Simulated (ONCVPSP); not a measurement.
# Scattering properties, ONCV potential for praseodymium

ONCVPSP 4.0.1 input, shortened (lines: element, Z, core and valence counts, functional; n l f; lmax; l rc ep ncon nbas qcut; lloc lpopt rc5 dvloc0; l nproj debl; icmod fcfact rcfact), PBE, scalar-relativistic:

```
  Pr 59.00   12    2        4      upf
    1    0    2.00
    2    0    2.00
    2    1    6.00
    3    0    2.00
    3    1    6.00
    3    2   10.00
    4    0    2.00
    4    1    6.00
    4    2   10.00
    4    3    2.00
    5    0    2.00
    5    1    6.00
    5    2    1.00
    6    0    2.00
    2
    0    3.65    0.00    4    8    1.80
    1    3.70    0.25    5    9    2.20
    2    3.20    0.00    3    7    5.90
    4    5    3.00    4.00
    0    2    0.50
    1    1    3.70
    2    3    3.90
    3    2.25    1.25
```

In the p channel the program set the typed energies aside and used 0.050 Ha.

The phase is arctan(r·R′/R) of the radial function R(r), unwrapped; energies in Ha, scanned from -2 to 5 Ha. A pole is an energy at which the radial function vanishes at the test radius. The pseudo phase is shifted by a multiple of π to meet the all-electron one at the reference energy, and phase errors are pseudo minus all-electron; the curves can meet again beyond the range given. Levels narrower than the energy grid can be missing from the lists of poles. n/a: not evaluated, since a narrow level or a reset projector energy made the automatic matching unsafe.

Question: For each channel, where are the poles, and over which energies does the pseudopotential scatter like the atom?

Answer:

```
channel  radius (bohr)  reference energy (Ha)  poles, all-electron     poles, pseudo  unbroken range about the reference energy with phases within 0.05 rad  phase error 1 Ha above the reference energy (rad)
      s           3.70                  -0.14           0.49, 2.88  0.49, 1.92, 3.97                                                                    n/a                                                n/a
      p           3.75                   0.05    -0.86, 0.86, 3.29        0.77, 4.21                                                            -0.6 to 1.1                                             -0.045
      d           3.24                  -0.11           0.17, 2.43        0.17, 2.45                                                              below 0.7                                             +0.135
```

Note: no bound ghost flagged; GHOST(+) flagged for p at 134.7 eV.

Phases in the d channel:

```json
{"E (Ha)": "-1.98", "all-electron": "1.381", "pseudo": "1.381"}
{"E (Ha)": "-1.62", "all-electron": "1.354", "pseudo": "1.355"}
{"E (Ha)": "-1.26", "all-electron": "1.313", "pseudo": "1.314"}
{"E (Ha)": "-0.90", "all-electron": "1.234", "pseudo": "1.236"}
{"E (Ha)": "-0.54", "all-electron": "1.006", "pseudo": "1.009"}
{"E (Ha)": "-0.18", "all-electron": "-0.772", "pseudo": "-0.771"}
{"E (Ha)": "0.18", "all-electron": "-1.580", "pseudo": "-1.577"}
{"E (Ha)": "0.54", "all-electron": "-1.840", "pseudo": "-1.824"}
{"E (Ha)": "0.90", "all-electron": "-2.596", "pseudo": "-2.452"}
{"E (Ha)": "1.26", "all-electron": "-4.235", "pseudo": "-4.167"}
{"E (Ha)": "1.62", "all-electron": "-4.532", "pseudo": "-4.515"}
{"E (Ha)": "1.98", "all-electron": "-4.637", "pseudo": "-4.629"}
{"E (Ha)": "2.34", "all-electron": "-4.699", "pseudo": "-4.695"}
{"E (Ha)": "2.70", "all-electron": "-4.753", "pseudo": "-4.750"}
{"E (Ha)": "3.06", "all-electron": "-4.815", "pseudo": "-4.813"}
{"E (Ha)": "3.42", "all-electron": "-4.928", "pseudo": "-4.927"}
{"E (Ha)": "3.78", "all-electron": "-5.403", "pseudo": "-5.403"}
{"E (Ha)": "4.14", "all-electron": "-7.342", "pseudo": "-7.338"}
{"E (Ha)": "4.50", "all-electron": "-7.660", "pseudo": "-7.658"}
{"E (Ha)": "4.86", "all-electron": "-7.750", "pseudo": "-7.748"}
```

The ONCVPSP run behind this took 4 s (wall time) on one thread (processor not recorded).
